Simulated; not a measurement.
Reactions of CH5BClFSi, SMILES `C[SiH2]B(F)Cl`.

Program: an electronic-structure code. Geometries: PBE0-D4/def2-TZVP. ΔE: electronic, gas phase. CBS: MP2 limit from def2 TZ/QZ plus the TZ coupled-cluster correction, frozen cores. This one scheme is used for every species. DFT in def2-TZVPP. B3LYP here is the variant with VWN-RPA as its local correlation; programs differ in this. Open shells (•) are unrestricted, without spin–orbit coupling. def2 core potentials past Kr. For Cd, Ge, Se outer-core shells are correlated without core-valence functions, which leaves a few kJ/mol of doubt a bond. Scalar relativity is left out up to krypton. One conformer a species, not always the lowest.

```json
{"reaction": "`C[SiH2]B(F)Cl` + H₂O → `C[SiH2]B(O)Cl` + H–F", "CCSD(T)/CBS(def2) (kcal/mol)": "0.9"}
{"reaction": "`C[SiH2]B(F)Cl` + H₂Se → `FB(Cl)[SeH]` + `C[SiH3]`", "CCSD(T)/CBS(def2) (kcal/mol)": "?"}
{"reaction": "`C[SiH2]B(F)Cl` + `[OH][Cd][SH]` → `O[SiH2]B(F)Cl` + `[CH3][Cd][SH]`", "CCSD(T)/CBS(def2) (kcal/mol)": "-14.5"}
{"reaction": "`C[SiH2]B(F)Cl` + `FC(F)(F)C1=CC(C(F)(F)F)=[O+][Al-]([F])([Cl])[O]1` → `C[SiH2][Al]([F])[Cl]` + `F[B-]1(Cl)OC(C(F)(F)F)=CC(C(F)(F)F)=[O+]1`", "CCSD(T)/CBS(def2) (kcal/mol)": "22.3"}
{"reaction": "`C[SiH2]B(F)Cl` + `N=C=O` → `O=C=NB(F)Cl` + `C[SiH3]`", "CCSD(T)/CBS(def2) (kcal/mol)": "?"}
{"reaction": "`C[SiH2]B(F)Cl` → `F[B]Cl`• + `C[SiH2]`•", "CCSD(T)/CBS(def2) (kcal/mol)": "90.8"}
{"reaction": "`C[SiH2]B(F)Cl` + H₂ → `C[SiH2]BCl` + H–F", "CCSD(T)/CBS(def2) (kcal/mol)": "28.8"}
{"reaction": "`C[SiH2]B(F)Cl` + `C[CH2][GeH3]` → `CCB(F)Cl` + `C[SiH2][GeH3]`", "CCSD(T)/CBS(def2) (kcal/mol)": "-14.8"}
{"reaction": "`C[SiH2]B(F)Cl` → `FB(Cl)C[SiH3]`", "CCSD(T)/CBS(def2) (kcal/mol)": "?"}
{"reaction": "`C[SiH2]B(F)Cl` + H₂S → `C[SiH2]B(F)S` + HCl", "CCSD(T)/CBS(def2) (kcal/mol)": "3.9"}
```

(1) Fill in the missing values. (Estimate.)

Largest T1 diagnostic: 0.018, for `N=C=O`.

Results:

(1) Computed: `C[SiH2]B(F)Cl` + H₂Se → `FB(Cl)[SeH]` + `C[SiH3]`: -18.4 kcal/mol; `C[SiH2]B(F)Cl` + `N=C=O` → `O=C=NB(F)Cl` + `C[SiH3]`: -27.7 kcal/mol; `C[SiH2]B(F)Cl` → `FB(Cl)C[SiH3]`: -9.9 kcal/mol.

Wall times of runs on species here (2 to 17 atoms): PBE0-D4/def2-TZVPP single point (26 runs), 0.05 to 6.5 s each on 2 to 11 threads, plus one NVIDIA H100 GPU for 2 of the runs; PBE0-D4/def2-TZVP relaxation (26 runs), 0.15 to 94 s each on 2 to 11 threads, plus one NVIDIA H100 GPU for 2 of the runs; PBE0-D4/def2-TZVP vibrational analysis (20 runs), 0.15 s to 3.2 min each on 2 to 4 threads; CCSD(T)/def2-TZVPP single point (26 runs), 0.1 s to 3.4 min each on 2 to 11 threads, plus one NVIDIA H100 GPU for 3 of the runs. They ran on various AMD EPYC, Arm Neoverse and Intel Xeon processors (where recorded). Some hosts and some GPUs were shared, so the times are rough. The program was a development build.
